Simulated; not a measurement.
The numbers below are computed, except where a source is named.
Ds I, configuration [Rn] 5f14 6d9 7s1 (a chosen configuration; the ground configuration is not known). Level of theory: Dirac Kohn-Sham, PBE, spin-unpolarised, spherical densities, finite nucleus; open shells are shared between the two j in proportion to 2j + 1; Fermi nuclear charge, rms radius 6.05 fm (estimated from 0.836 A^(1/3) + 0.57 fm) (a radial shooting solver on a logarithmic mesh with Libxc functionals).

Unscreened Slater integrals over Kohn-Sham orbitals (cm^-1). Large and small components are both included.

integral,value
"F0(6d5/2,6d5/2)",98632
"F2(6d5/2,6d5/2)",50641
"F4(6d5/2,6d5/2)",33267
"F0(6d5/2,6d3/2)",103260
"F2(6d5/2,6d3/2)",53078
"G2(6d5/2,6d3/2)",52757
"G4(6d5/2,6d3/2)",34802
"F0(6d5/2,7s1/2)",83014
"G2(6d5/2,7s1/2)",31997
"F0(6d5/2,6p3/2)",116910
"F2(6d5/2,6p3/2)",55275
"G1(6d5/2,6p3/2)",62068
"G3(6d5/2,6p3/2)",38688
"F0(6d3/2,6d3/2)",108590
"F2(6d3/2,6d3/2)",56449
"F0(6d3/2,7s1/2)",85455
"G2(6d3/2,7s1/2)",28661
"F0(6d3/2,6p3/2)",124860
"F2(6d3/2,6p3/2)",62037
"G1(6d3/2,6p3/2)",73726
"G3(6d3/2,6p3/2)",45922
"F0(7s1/2,7s1/2)",74676
"F0(7s1/2,6p3/2)",91554
"G1(7s1/2,6p3/2)",12485
"F0(6p3/2,6p3/2)",152070
"F2(6p3/2,6p3/2)",83142

Timing: the calculation behind this took 0.18 s of wall time on one thread (processor not recorded).
